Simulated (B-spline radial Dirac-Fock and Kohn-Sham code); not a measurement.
## Atomic meitnerium: differential elastic cross section for positrons at 3.28 keV

Calculated with a radial finite-basis atomic code, using relativistic (Dirac) partial waves in the static field of the Dirac-Fock atom, without polarisation or absorption potentials.

```
θ (°)  dσ/dΩ (a₀²/sr)
    0             248
   10            9.39
   20            1.35
   30           0.450
   40           0.205
   50           0.111
   60          0.0671
   70          0.0440
   80          0.0308
   90          0.0227
  100          0.0175
  110          0.0141
  120          0.0118
  130          0.0101
  140         0.00899
  150         0.00822
  160         0.00771
  170         0.00743
  180         0.00733
```

The total elastic cross section is 6.45 a₀², the first transport cross section 0.376 a₀² and the second, weighted with (3/2) sin²θ, 0.735 a₀². The mean deflection is ⟨1 − cos θ⟩ = 0.0583, and 1.2 % of the collisions scatter beyond 90°.
